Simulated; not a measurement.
Results of a calculation; reference values are marked as such.
Isoelectronic series with 25 electrons, all held in the configuration [Ar] 3d7, which need not be the ground one along the series. Code: a radial shooting solver on a logarithmic mesh with Libxc functionals. Model: non-relativistic Kohn-Sham, LDA (Slater exchange, Perdew-Wang correlation), spin-polarised, spherical densities, point nucleus; open shells are filled with parallel spins first (spin-orbit coupling, left out, can overturn this in heavy ions). Total energies (hartree) and orbital eigenvalues (hartree) (* marks an orbital that is empty in some or all of the ions):

ion    E (hartree)   4s down*     4s up*    3d down      3d up
Ac64+  -19813.6807  -150.8980  -151.0982  -264.2676  -265.1088
Pu69+  -22249.8918  -173.5260  -173.7393  -304.2057  -305.1043
Es74+  -24827.7785  -197.7175  -197.9440  -346.9234  -347.8795
Rf79+  -27547.3392  -223.4724  -223.7120  -392.4205  -393.4340
Mt84+  -30408.5727  -250.7905  -251.0432  -440.6967  -441.7676
Fl89+  -33411.4779  -279.6717  -279.9376  -491.7517  -492.8800

Cost: 6 timed runs behind this took 0.11 to 0.12 s of wall time each (median 0.12 s), on one thread (processor not recorded).
